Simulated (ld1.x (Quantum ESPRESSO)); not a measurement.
**Pseudopotential generation for plutonium (Pu): PAW, PBE, scalar-relativistic.**

ld1.x (Quantum ESPRESSO) 7.5 was run on this input:

```
&input
   title='Pu', zed=94., rel=1, dft='PBE', iswitch=3,
   config='[Rn] 5f6 6d0 7s2 7p0',
   nld=4, rlderiv=3.70, eminld=-6.0, emaxld=5.0, deld=0.02
 /
 &inputp
   pseudotype=3, lpaw=.true., tm=.true., lloc=-1, rcloc=1.45,
   nlcc=.true., new_core_ps=.true.,
   which_augfun='PSQ', rmatch_augfun_nc=.true.,
   file_pseudopw='Pu.UPF', file_wfcaegen='ae.wfc', file_wfcncgen='nc.wfc', file_beta='beta', file_chi='chi', file_wfcusgen='us.wfc'
 /
8
6S  1  0   2.00   0.00  1.80  1.95  0.0
7S  2  0   2.00   0.00  1.80  1.95  0.0
6P  2  1   6.00   0.00  2.95  3.35  0.0
7P  3  1   0.00   0.00  2.95  3.35  0.0
6D  3  2   0.00   0.00  3.05  3.40  0.0
6D  3  2   0.00   0.25  3.05  3.40  0.0
5F  4  3   6.00   0.00  0.95  1.15  0.0
5F  4  3   0.00   1.10  0.95  1.15  0.0
 &test
   configts(1)='5f6 6s2 6p6 6d0 7s2 7p0'
 /
```

Command:

```bash
ld1.x < Pu.in > Pu.out
```

Output (shortened: banner, matrices, multipoles, cross overlaps and the repeated all-electron block are left out):

```
Program LD1 v.7.5
     --------------------------- All-electron run ----------------------------

     Pu
     scalar relativistic calculation

     atomic number is 94.00
     dft =PBE   lsd =0 sic =0 latt =0  beta=0.20 tr2=1.0E-14
     Exchange-correlation= PBE
                           (   1   4   3   4   0   0   0)
     mesh =1293 r(mesh) = 100.15362 a.u. xmin = -7.00 dx = 0.01250
     1 Ry =  13.60569312 eV, c = 137.03599908

     n l     nl                  e(Ry)          e(Ha)          e(eV)
     1 0     1S 1( 2.00)     -8996.9984     -4498.4992   -122410.3989
     2 0     2S 1( 2.00)     -1695.9964      -847.9982    -23075.2065
     2 1     2P 1( 6.00)     -1396.7793      -698.3897    -19004.1511
     3 0     3S 1( 2.00)      -431.0863      -215.5431     -5865.2277
     3 1     3P 1( 6.00)      -348.5246      -174.2623     -4741.9192
     4 0     4S 1( 2.00)      -111.1448       -55.5724     -1512.2015
     4 1     4P 1( 6.00)       -84.2205       -42.1102     -1145.8777
     3 2     3D 1(10.00)      -279.6137      -139.8068     -3804.3378
     5 0     5S 1( 2.00)       -24.7951       -12.3975      -337.3545
     5 1     5P 1( 6.00)       -16.3902        -8.1951      -222.9998
     4 2     4D 1(10.00)       -58.0510       -29.0255      -789.8245
     6 0     6S 1( 2.00)        -3.6025        -1.8012       -49.0144
     5 2     5D 1(10.00)        -7.7888        -3.8944      -105.9727
     4 3     4F 1(14.00)       -30.6103       -15.3051      -416.4737
     6 1     6P 1( 6.00)        -1.6450        -0.8225       -22.3807
     5 3     5F 1( 6.00)        -0.1449        -0.0725        -1.9720
     6 2     6D 1( 0.00)        -0.0967        -0.0484        -1.3159
     7 0     7S 1( 2.00)        -0.2831        -0.1416        -3.8518
     7 1     7P 1( 0.00)        -0.0707        -0.0354        -0.9623

     final scf error:  8.1E-15 reached in  44 iterations

     Etot =  -59142.105551 Ry,  -29571.052776 Ha, -804669.338780 eV

     Ekin =   70328.568808 Ry,   35164.284404 Ha,  956868.924982 eV
     Encl = -150437.547278 Ry,  -75218.773639 Ha,-2046807.102445 eV
     Eh   =   21948.611800 Ry,   10974.305900 Ha,  298626.076629 eV
     Exc  =    -981.738881 Ry,    -490.869441 Ha,  -13357.237946 eV

     normalization and overlap integrals

     s(1S/1S) =  1.000000  <r> =   0.0132  <r2> =    0.0002  r(max) =   0.0078
     s(2S/2S) =  1.000000  <r> =   0.0554  <r2> =    0.0037  r(max) =   0.0465
     s(2P/2P) =  1.000000  <r> =   0.0520  <r2> =    0.0033  r(max) =   0.0400
     s(3S/3S) =  1.000000  <r> =   0.1430  <r2> =    0.0235  r(max) =   0.1329
     s(3P/3P) =  1.000000  <r> =   0.1479  <r2> =    0.0254  r(max) =   0.1362
     s(4S/4S) =  1.000000  <r> =   0.3091  <r2> =    0.1078  r(max) =   0.2957
     s(4P/4P) =  1.000000  <r> =   0.3340  <r2> =    0.1266  r(max) =   0.3148
     s(3D/3D) =  1.000000  <r> =   0.1347  <r2> =    0.0212  r(max) =   0.1115
     s(5S/5S) =  1.000000  <r> =   0.6390  <r2> =    0.4562  r(max) =   0.6106
     s(5P/5P) =  1.000000  <r> =   0.7210  <r2> =    0.5832  r(max) =   0.6748
     s(4D/4D) =  1.000000  <r> =   0.3462  <r2> =    0.1378  r(max) =   0.3188
     s(6S/6S) =  1.000000  <r> =   1.4161  <r2> =    2.2420  r(max) =   1.2927
     s(5D/5D) =  1.000000  <r> =   0.8433  <r2> =    0.8077  r(max) =   0.7647
     s(4F/4F) =  1.000000  <r> =   0.3404  <r2> =    0.1354  r(max) =   0.2744
     s(6P/6P) =  1.000000  <r> =   1.7778  <r2> =    3.5692  r(max) =   1.5593
     s(5F/5F) =  1.000000  <r> =   1.4415  <r2> =    2.7274  r(max) =   0.9942
     s(6D/6D) =  1.000000  <r> =   3.6985  <r2> =   17.0646  r(max) =   2.4762
     s(7S/7S) =  1.000000  <r> =   4.1282  <r2> =   19.3627  r(max) =   3.4702
     s(7P/7P) =  1.000000  <r> =   6.4199  <r2> =   47.5870  r(max) =   5.1769

     ------------------------ End of All-electron run ------------------------

     --------------------- Generating PAW atomic setup --------------------

      Generating local potential from pseudized AE potential:
      Matching radius rcloc =   1.4500

      Local pseudo, rcloc= 1.465 Estimated cut-off energy=    11.71 Ry

      Computing core charge for nlcc:

       r > 1.03 : true rho core
      Core charge pseudized with two Bessel functions
      Integrated core pseudo-charge :  29.46
      Wfc-us  6S rcutus= 1.928  Estimated cut-off energy=    14.30 Ry
      Wfc-us  7S rcutus= 1.928  Estimated cut-off energy=    26.48 Ry
      Wfc-us  6P rcutus= 3.342  Estimated cut-off energy=     7.92 Ry
      Wfc-us  7P rcutus= 3.342  Estimated cut-off energy=    14.79 Ry
      Wfc-us  6D rcutus= 3.427  Estimated cut-off energy=     9.66 Ry
      Wfc-us  6D rcutus= 3.427  Estimated cut-off energy=    11.28 Ry
      Wfc-us  5F rcutus= 1.141  Estimated cut-off energy=   118.33 Ry
      Wfc-us  5F rcutus= 1.141  Estimated cut-off energy=   121.51 Ry

     Required augmentation: PSQ   radius:    3.400000

     Q pseudized with Bessel functions
     Expected ecutrho=     595.8279 due to l1=  3   l2=  3

     Estimated PAW energy =-1099.524201 Ryd

     ------------------- End of pseudopotential generation -------------------

     Computing logarithmic derivative in   3.71722
     Computing logarithmic derivative in   3.71722
     Computing the partial wave expansion
     R is outside the sphere for l=    0 j= 0.00
     R is outside the sphere for l=    0 j= 0.00
     R is outside the sphere for l=    1 j= 0.00
     R is outside the sphere for l=    1 j= 0.00
     R is outside the sphere for l=    2 j= 0.00
     R is outside the sphere for l=    2 j= 0.00
     R is outside the sphere for l=    3 j= 0.00
     R is outside the sphere for l=    3 j= 0.00

     ---------------------- Testing the pseudopotential ----------------------

     Pu
     scalar relativistic calculation

     atomic number is 94.00   valence charge is 16.00
     dft = SLA  PW   PBX  PBC   lsd =0 sic =0 latt =0  beta=0.20 tr2=1.0E-14
     mesh =1293 r(mesh) = 100.15362 xmin = -7.00 dx = 0.01250

     n l     nl             e AE (Ry)        e PS (Ry)    De AE-PS (Ry)
     4 3     5F   1( 6.00)       -0.14494       -0.14491       -0.00003
     1 0     6S   1( 2.00)       -3.60249       -3.60246       -0.00003
     2 1     6P   1( 6.00)       -1.64495       -1.64493       -0.00002
     3 2     6D   1( 0.00)       -0.09671       -0.09671       -0.00000
     2 0     7S   1( 2.00)       -0.28310       -0.28310       -0.00000
     3 1     7P   1( 0.00)       -0.07073       -0.07073        0.00000

     eps = 6.2E-15  iter = 11

     Etot =  -59142.105551 Ry,  -29571.052776 Ha, -804669.338780 eV
     Etotps = -1099.524120 Ry,    -549.762060 Ha,  -14959.787756 eV

     Ekin =     296.772652 Ry,     148.386326 Ha,    4037.797632 eV
     Encl =    -543.249618 Ry,    -271.624809 Ha,   -7391.287593 eV
     Ehrt =     128.691597 Ry,      64.345799 Ha,    1750.938380 eV
     Ecxc =    -981.738751 Ry,    -490.869376 Ha,  -13357.236175 eV
     (Ecc =     -91.729812 Ry,     -45.864906 Ha,   -1248.047671 eV)

     ---------------------- End of pseudopotential test ----------------------
```

Note: ghost state, extra bound levels that the all-electron valence spectrum of the same l lacks: s at -84.4 eV (p not tested). A true bound ghost makes a file unfit for plane-wave use. Its overlap operator is not positive definite in a basis up to 400 Ry (lowest eigenvalue p -0.72), so the file is unfit for use: the generalised eigenproblem breaks down once the basis is large enough, and its test numbers describe a broken file.

Generation and configuration tests took about 2.6 s on one core of a shared server CPU.

Transferability test of the new file with ld1.x, input:

```
&input
   title='Pu', zed=94., rel=1, dft='PBE', iswitch=2,
   config='[Rn] 5f6 6d0 7s2 7p0'
 /
 &test
   file_pseudo='Pu.UPF', nconf=8,
   configts(1)='5f6 6s2 6p6 6d0 7s2 7p0',
   configts(2)='5f6 6s2 6p6 6d0 7s1 7p0',
   configts(3)='5f6 6s2 6p6 6d0 7s0 7p0',
   configts(4)='5f5 6s2 6p6 6d0 7s0 7p0',
   configts(5)='5f7 6s2 6p6 6d0 7s0 7p0',
   configts(6)='5f6 6s2 6p6 6d0 7s0 7p1',
   configts(7)='5f6 6s2 6p6 6d1 7s0 7p0',
   configts(8)='5f6 6s2 6p6 6d1 7s1 7p0'
 /
```

```bash
ld1.x < Pu.test.in > Pu.test.out
```

Pseudopotential blocks of its output, shortened (energy terms left out; the distinct warnings before each block abridged to one line each):

```
     ---------------------- Testing the pseudopotential ----------------------

     n l     nl             e AE (Ry)        e PS (Ry)    De AE-PS (Ry)
     4 3     5F   1( 6.00)       -0.14494       -0.14491       -0.00003
     1 0     6S   1( 2.00)       -3.60249       -3.60246       -0.00003
     2 1     6P   1( 6.00)       -1.64495       -1.64493       -0.00002
     3 2     6D   1( 0.00)       -0.09671       -0.09671       -0.00000
     2 0     7S   1( 2.00)       -0.28310       -0.28310       -0.00000
     3 1     7P   1( 0.00)       -0.07073       -0.07073        0.00000

     eps = 6.2E-15  iter = 11

     Etot =  -59142.105551 Ry,  -29571.052776 Ha, -804669.338779 eV
     Etotps = -1099.524120 Ry,    -549.762060 Ha,  -14959.787756 eV

     ---------------------- End of pseudopotential test ----------------------

          ---------------------- Testing the pseudopotential ----------------------

     n l     nl             e AE (Ry)        e PS (Ry)    De AE-PS (Ry)
     4 3     5F   1( 6.00)       -0.59616       -0.59605       -0.00011
     1 0     6S   1( 2.00)       -4.05861       -4.05899        0.00038
     2 1     6P   1( 6.00)       -2.10159       -2.10200        0.00042
     3 2     6D   1( 0.00)       -0.50007       -0.50030        0.00023
     2 0     7S   1( 1.00)       -0.65609       -0.65616        0.00008
     3 1     7P   1( 0.00)       -0.37251       -0.35372       -0.01879  !

     eps = 3.4E-15  iter = 15

     Etot =  -59141.640527 Ry,  -29570.820263 Ha, -804663.011794 eV
     Etotps = -1099.058647 Ry,    -549.529323 Ha,  -14953.454671 eV
     dEtot_ae =       0.465025 Ry
     dEtot_ps =       0.465473 Ry,   Delta E=      -0.000448 Ry

     ---------------------- End of pseudopotential test ----------------------

          ---------------------- Testing the pseudopotential ----------------------

     n l     nl             e AE (Ry)        e PS (Ry)    De AE-PS (Ry)
     4 3     5F   1( 6.00)       -1.11818       -1.12257        0.00439
     1 0     6S   1( 2.00)       -4.58732       -4.59214        0.00482
     2 1     6P   1( 6.00)       -2.62665       -2.63021        0.00356
     3 2     6D   1( 0.00)       -0.96608       -0.96778        0.00170
     2 0     7S   1( 0.00)       -1.07276       -1.07361        0.00086
     3 1     7P   1( 0.00)       -0.71379       -0.62048       -0.09331  !

     eps = 6.0E-15  iter = 14

     Etot =  -59140.779090 Ry,  -29570.389545 Ha, -804651.291353 eV
     Etotps = -1098.196247 Ry,    -549.098124 Ha,  -14941.721127 eV
     dEtot_ae =       1.326461 Ry
     dEtot_ps =       1.327873 Ry,   Delta E=      -0.001411 Ry

     ---------------------- End of pseudopotential test ----------------------

          Warning: n=2, l=1 expected 0 nodes, found 2
     Warning: n=3, l=2 expected 0 nodes, found 1
     ---------------------- Testing the pseudopotential ----------------------

     n l     nl             e AE (Ry)        e PS (Ry)    De AE-PS (Ry)
     4 3     5F   1( 5.00)       -2.08319       -2.18581        0.10262  !
     1 0     6S   1( 2.00)       -5.54010       -5.62185        0.08174  !
     2 1     6P   1( 6.00)       -3.50697       -3.55182        0.04486  !
     3 2     6D   1( 0.00)       -1.67300       -1.69462        0.02162  !
     2 0     7S   1( 0.00)       -1.66001       -1.67820        0.01819  !
     3 1     7P   1( 0.00)       -1.19864       -0.98565       -0.21299  !

     eps = 9.2E-16  iter = 27

     Etot =  -59139.186885 Ry,  -29569.593443 Ha, -804629.628303 eV
     Etotps = -1096.558882 Ry,    -548.279441 Ha,  -14919.443643 eV
     dEtot_ae =       2.918666 Ry
     dEtot_ps =       2.965238 Ry,   Delta E=      -0.046571 Ry

     ---------------------- End of pseudopotential test ----------------------

          ---------------------- Testing the pseudopotential ----------------------

     n l     nl             e AE (Ry)        e PS (Ry)    De AE-PS (Ry)
     4 3     5F   1( 7.00)       -0.33486       -0.31868       -0.01618  !
     1 0     6S   1( 2.00)       -3.79463       -3.78432       -0.01031  !
     2 1     6P   1( 6.00)       -1.88259       -1.87709       -0.00551  !
     3 2     6D   1( 0.00)       -0.38690       -0.39068        0.00378
     2 0     7S   1( 0.00)       -0.57419       -0.57779        0.00361
     3 1     7P   1( 0.00)       -0.32325       -0.32618        0.00293

     eps = 3.6E-16  iter = 20

     Etot =  -59141.487251 Ry,  -29570.743626 Ha, -804660.926381 eV
     Etotps = -1098.889332 Ry,    -549.444666 Ha,  -14951.151027 eV
     dEtot_ae =       0.618300 Ry
     dEtot_ps =       0.634788 Ry,   Delta E=      -0.016488 Ry

     ---------------------- End of pseudopotential test ----------------------
```

The test run then stopped with an error in new_paw_hamiltonian: “negative rho”.
